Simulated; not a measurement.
Start from `FCOC(F)(F)F` and change one atom or group to get `[F][SnH2][O]C(F)(F)F`.

PBE0-D4/def2-TZVP geometries, multiplicity 1. Each molecule was computed in one conformer, which needn't be the lowest.

Elements past krypton have def2 core potentials.

| property | `FCOC(F)(F)F` |
| --- | --- |
| HOMO–LUMO gap (PBE0/def2-TZVPP) / eV | 11.93 |
| size of the dipole moment (B3LYP/def2-TZVPP) / D | 2.04 |
| LUMO energy (B3LYP/def2-TZVPP) / eV | 1.18 |
| HOMO energy (B3LYP/def2-TZVPP) / eV | -10.13 |
| HOMO energy (PBE/def2-TZVPP) / eV | -8.50 |
| size of the dipole moment (ωB97M-V/def2-TZVPP) / D | 2.03 |

Q: What does the change do to each property? (An estimate is asked.)

A: The calculation gave: 
| property | `[F][SnH2][O]C(F)(F)F` | shift |
| --- | --- | --- |
| HOMO–LUMO gap (PBE0/def2-TZVPP) / eV | 8.95 | -2.98 |
| size of the dipole moment (B3LYP/def2-TZVPP) / D | 4.03 | 1.99 |
| LUMO energy (B3LYP/def2-TZVPP) / eV | -1.55 | -2.73 |
| HOMO energy (B3LYP/def2-TZVPP) / eV | -9.84 | 0.29 |
| HOMO energy (PBE/def2-TZVPP) / eV | -8.27 | 0.23 |
| size of the dipole moment (ωB97M-V/def2-TZVPP) / D | 4.06 | 2.03 |

With PBE0 the HOMO rises by 0.23 eV and the LUMO falls by 2.76 eV, so the gap narrows by about 2.99 eV. PBE moves the HOMO by 0.23 eV and ωB97M-V by 0.33 eV. Dipoles are sizes alone; their direction can turn.

B3LYP here is the variant with VWN-RPA as its local correlation; programs differ in this.

Positive LUMOs are unbound, so they and the gaps depend on the basis.

Wall-clock times of runs on species here (9 atoms): PBE0-D4/def2-TZVPP single point (2 runs), 2.6 to 6.5 s each on 2 to 4 threads; PBE0-D4/def2-TZVP vibrational analysis, 2.3 min on 4 threads. They ran on AMD EPYC 7R13 or Arm Neoverse V1. The hosts were shared, so the times are rough. The program was a development build.
